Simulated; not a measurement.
The numbers below are computed, except where a source is named.
All-electron atom: neutral francium in [Rn] 6d1 (not the ground configuration).

Level of theory: Dirac Kohn-Sham, PBE, spin-unpolarised, spherical densities, point nucleus; open shells are shared between the two j in proportion to 2j + 1 (a radial shooting solver on a logarithmic mesh with Libxc functionals).

Energy parts (eV):
total: -662017.17
kinetic: 789964.90
electron-nucleus: -1691076.23
Hartree: 250876.57
exchange-correlation: -11782.41

Orbitals (lengths in bohr, moments of r in powers of bohr; <r^-3> diverges for s and p1/2; r(90%) holds 90 % of the orbital's charge):
| orbital | occ. | eigenvalue (eV) | r(90%) | <r^4> | <r^-3> |
|---|---|---|---|---|---|
| 1s1/2 | 2 | -101212.1 | 0.0272 | 2.618e-07 | - |
| 2s1/2 | 2 | -18496.47 | 0.0968 | 0.00003655 | - |
| 2p1/2 | 2 | -17798.15 | 0.0843 | 0.00002126 | - |
| 2p3/2 | 4 | -14887.91 | 0.0970 | 0.00003695 | 28870 |
| 3s1/2 | 2 | -4561.878 | 0.236 | 0.001308 | - |
| 3p1/2 | 2 | -4246.062 | 0.227 | 0.001122 | - |
| 3p3/2 | 4 | -3585.667 | 0.251 | 0.001681 | 6990 |
| 3d3/2 | 4 | -3077.188 | 0.226 | 0.001082 | 1236 |
| 3d5/2 | 6 | -2939.646 | 0.233 | 0.001218 | 980.6 |
| 4s1/2 | 2 | -1103.879 | 0.501 | 0.02751 | - |
| 4p1/2 | 2 | -964.3206 | 0.507 | 0.02851 | - |
| 4p3/2 | 4 | -797.2645 | 0.557 | 0.04156 | 1782 |
| 4d3/2 | 4 | -572.6045 | 0.572 | 0.04556 | 291.0 |
| 4d5/2 | 6 | -541.5394 | 0.587 | 0.05075 | 225.1 |
| 4f5/2 | 6 | -247.8802 | 0.618 | 0.06265 | 52.90 |
| 4f7/2 | 8 | -240.2622 | 0.626 | 0.06619 | 49.84 |
| 5s1/2 | 2 | -221.3842 | 1.06 | 0.5620 | - |
| 5p1/2 | 2 | -170.2220 | 1.13 | 0.7094 | - |
| 5p3/2 | 4 | -134.4475 | 1.25 | 1.059 | 378.6 |
| 5d3/2 | 4 | -60.8291 | 1.50 | 2.185 | 47.44 |
| 5d5/2 | 6 | -55.8656 | 1.55 | 2.493 | 36.07 |
| 6s1/2 | 2 | -28.8574 | 2.54 | 18.09 | - |
| 6p1/2 | 2 | -16.1572 | 3.00 | 35.55 | - |
| 6p3/2 | 4 | -11.6036 | 3.45 | 62.11 | 45.70 |
| 6d3/2 | 0.4 | -0.6591 | 11.6 | 7608 | 0.8221 |
| 6d5/2 | 0.6 | -0.5819 | 12.5 | 10280 | 0.5148 |

The highest occupied level is 6d5/2 at -0.582 eV. Summed over all electrons, <r^2> = 130.6 bohr^2, which gives a Langevin (diamagnetic) susceptibility term of -103 x 10^-6 cm^3/mol. The density falls to 0.001 e/bohr^3 at r = 4.55 bohr.

Time and hardware: the run behind this took 0.2 s (wall time) on one thread (processor not recorded).
